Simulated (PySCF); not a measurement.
# Relative stability

The two ends of one reaction step of CH₄BClO, closed shell (PBE0-D4/def2-TZVP).

A:

B1  (-0.029, 0.234, 0.685)
O2  (-1.122, -0.239, 1.318)
C3  (0.352, -0.064, -0.802)
H4  (1.328, -0.556, -0.848)
Cl5  (1.027, 1.266, 1.662)
H6  (-1.668, -0.793, 0.754)
H7  (0.458, 0.870, -1.360)
H8  (-0.372, -0.695, -1.324)
(Å)

B:

```
8
angstrom
B 0.0128 0.4575 0.2713
O -0.1726 -1.0132 0.8548
C 0.4665 0.5405 -1.0585
H -0.2861 -1.6169 0.1075
Cl -0.4806 1.5597 1.5689
H -0.9427 -1.0626 1.4391
H 0.6311 1.4909 -1.5510
H 0.7154 -0.3243 -1.6689
```

Program: PySCF 2.14 with density fitting (its default auxiliary sets; JK sets also for MP2 and CCSD(T)). Basis: def2-TZVPP. Cores are frozen in the correlated methods. B3LYP uses VWN-RPA correlation.

Q: Which structure is lower at CCSD(T), and by how much? (An estimate is asked for; the value comes from the calculation.)

A: By the calculation: A, by 69.84 kcal/mol (electronic energy, against the other). By their contacts, A is CH₄BClO ([CH3][B]([OH])[Cl]) and B is CH₄BClO ([CH2][B]([OH2])[Cl]).

All methods give the same order:

```tsv
method	E(B) − E(A) (kcal/mol)
SPW92	66.08
PBE-D4	67.88
r2SCAN-D4	70.24
PBE0-D4	70.10
B3LYP-D4	70.16
BHLYP-D4	72.77
wB97M-V	69.80
HF	76.68
MP2	70.11
CCSD	71.07
CCSD(T)	69.84
```

No T1 diagnostic of these runs exceeds 0.012.

Labels in which every atom is bracketed show which atoms are joined, not bond orders.

For scale, one of the runs: CCSD(T)/def2-TZVPP, 191 basis functions, launched by `OMP_NUM_THREADS=4 python run.py`. Time: 2.8 min of wall clock on 4 CPU threads of an INTEL XEON PLATINUM 8581C; the host was shared. Peak host memory: 2.2 GiB.

Hardware for the timed run behind this: 4 threads of Intel Xeon Platinum 8581C. The machine was shared with other jobs.
